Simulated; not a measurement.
Results of a calculation; reference values are marked as such.
Ionisation of neutral seaborgium, [Rn] 5f14 6d4 7s2, to [Rn] 5f14 6d3 7s2 as the strength of local exchange is varied. Level of theory: scalar-relativistic Kohn-Sham, Slater X-alpha exchange (alpha = 2/3 is LDA exchange), no correlation, spin-unpolarised, spherical densities, finite nucleus; Fermi nuclear charge, rms radius 5.97 fm (estimated from 0.836 A^(1/3) + 0.57 fm) (a radial shooting solver on a logarithmic mesh with Libxc functionals).

alpha  E(Sg) (hartree)  exchange (hartree)  IE (eV)  -e of the level emptied (eV)  <r> of it (bohr)
0.653      -40411.6100           -571.4776    6.558                    2.713 (6d)             2.412
0.667      -40424.0007           -583.9186    6.697                    2.826 (6d)             2.399
0.67       -40426.6564           -586.5856    6.727                    2.851 (6d)             2.397
0.692      -40446.1370           -606.1545    6.950                    3.032 (6d)             2.377
0.791      -40533.9225           -694.4554    7.992                    3.898 (6d)             2.295
0.949      -40674.4397           -836.1961    9.790                    5.438 (6d)             2.183
0.987      -40708.3111           -870.4351   10.246                    5.836 (6d)             2.159

NIST Atomic Spectra Database: 7.8 +/- 0.5 eV (semi-empirical). The Delta-SCF value meets it near alpha = 0.77. Spin polarisation and multiplet splitting are left out, so open shells lie too high by an amount that depends on their filling. Spin-orbit splitting is averaged out at the scalar-relativistic level.

Beside tabulated values, note that spin-unpolarised runs miss the spin-polarisation part of the exchange energy of open shells, and scalar-relativistic runs lack spin-orbit coupling.

Cost: 14 timed runs behind this took 0.25 to 0.28 s of wall time each (median 0.26 s), on one thread (processor not recorded).
